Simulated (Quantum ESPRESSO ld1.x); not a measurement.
Pa30+, configuration [Kr] 4d10 4f14 5s1. Method: scalar-relativistic Kohn-Sham, LDA (Slater exchange, VWN5 correlation), spin-polarised, spherical densities, point nucleus; open shells are filled with parallel spins first; computed with ld1.x of Quantum ESPRESSO 7.5.

Unscreened Slater integrals over Kohn-Sham orbitals (hartree). They are taken over the spin-up orbitals.

| integral | value |
|---|---|
| F0(5s,5s) | 1.4410 |
| F0(5s,4f) | 1.7230 |
| G3(5s,4f) | 0.20482 |
| F0(5s,4d) | 1.7151 |
| G2(5s,4d) | 0.20732 |
| F0(5s,4p) | 1.7251 |
| G1(5s,4p) | 0.17072 |
| F0(4f,4f) | 2.6109 |
| F2(4f,4f) | 1.3591 |
| F4(4f,4f) | 0.88062 |
| F6(4f,4f) | 0.64221 |
| F0(4f,4d) | 2.5442 |
| F2(4f,4d) | 1.2699 |
| F4(4f,4d) | 0.82442 |
| G1(4f,4d) | 1.3781 |
| G3(4f,4d) | 0.92280 |
| G5(4f,4d) | 0.66956 |
| F0(4f,4p) | 2.5813 |
| F2(4f,4p) | 1.3076 |
| G2(4f,4p) | 1.0893 |
| G4(4f,4p) | 0.78225 |
| F0(4d,4d) | 2.5175 |
| F2(4d,4d) | 1.2852 |
| F4(4d,4d) | 0.86906 |
| F0(4d,4p) | 2.5501 |
| F2(4d,4p) | 1.3106 |
| G1(4d,4p) | 1.6492 |
| G3(4d,4p) | 1.0459 |
| F0(4p,4p) | 2.5892 |
| F2(4p,4p) | 1.3518 |

Cost: the calculation behind this needed 0.79 s of wall time on one thread (processor not recorded).
